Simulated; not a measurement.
Reaction (substitution at a C–C bond): `CC(C)(C)[O][Ge][Cl]` + `[SH][SnH2][Cl]` → `C[S][SnH2][Cl]` + `CC(C)[O][Ge][Cl]`

Computed with an electronic-structure code on PBE0-D4/def2-TZVP structures; ΔE is electronic, products minus reactants. CBS: MP2 limit from def2 TZ/QZ plus the TZ coupled-cluster correction, frozen cores. DFT in def2-TZVPP. Elements past krypton have def2 core potentials. For Ge, Sn outer-core shells are correlated without core-valence functions, which leaves a few kJ/mol of doubt a bond. Scalar relativity is left out up to krypton. Each species was taken in one conformer, which may not be the lowest.

| species | ωB97M-V energy (Eh) |
| --- | --- |
| `CC(C)(C)[O][Ge][Cl]` | -2770.21412 |
| `[SH][SnH2][Cl]` | -1074.48163 |
| `C[S][SnH2][Cl]` | -1113.78158 |
| `CC(C)[O][Ge][Cl]` | -2730.90296 |

Work out ΔE.

ΔE = (-1113.78158) + (-2730.90296) − (-2770.21412) − (-1074.48163) = 0.01121 Eh = +29.4 kJ/mol. CCSD(T)/CBS gives +29.7 kJ/mol.

Largest T1 diagnostic among the species: 0.014.

In def2-TZVPP, CCSD(T) changes the Hartree–Fock value by +7.7 kJ/mol (the triples alone add +0.3 kJ/mol) and MP2 changes it by +7.6 kJ/mol. From PBE to PBE0 (25 % exact exchange), in def2-TZVPP and without D4, ΔE moves by +3.2 kJ/mol.

Wall times of runs on species here: PBE0-D4/def2-TZVP vibrational analysis (3 runs), 69 s to 5.9 min each. They ran on 2 to 4 threads of AMD EPYC 7R13 (where recorded), plus one NVIDIA H100 GPU for one of the runs. Some shared hosts and GPUs; development build.
